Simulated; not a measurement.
`CC[SiH]F` radical. Charge 0, multiplicity 2.

| atom | x (Å) | y (Å) | z (Å) |
| --- | --- | --- | --- |
| C1 | -0.523 | -0.634 | -0.795 |
| C2 | 0.572 | -0.465 | 0.259 |
| Si3 | 0.510 | 1.201 | 1.107 |
| F4 | 0.616 | 2.352 | -0.016 |
| H5 | -0.437 | 0.119 | -1.581 |
| H6 | -0.464 | -1.618 | -1.269 |
| H7 | -1.519 | -0.540 | -0.356 |
| H8 | 0.484 | -1.228 | 1.041 |
| H9 | 1.563 | -0.597 | -0.187 |
| H10 | -0.802 | 1.409 | 1.797 |

(1) Give the diagnostics of a CCSD(T)/def2-TZVPP run (frozen core). (An estimate is asked.)

Answers

(1) The calculation gave: T1 = 0.0123, largest single amplitude 0.028, largest double 0.022, (T) share of the correlation energy 3.3 %, 10 CCSD cycles. ⟨S²⟩ of the UHF reference is 0.753 against 0.75 for a pure state. T1 lies under the customary mark of 0.045 for open shells.
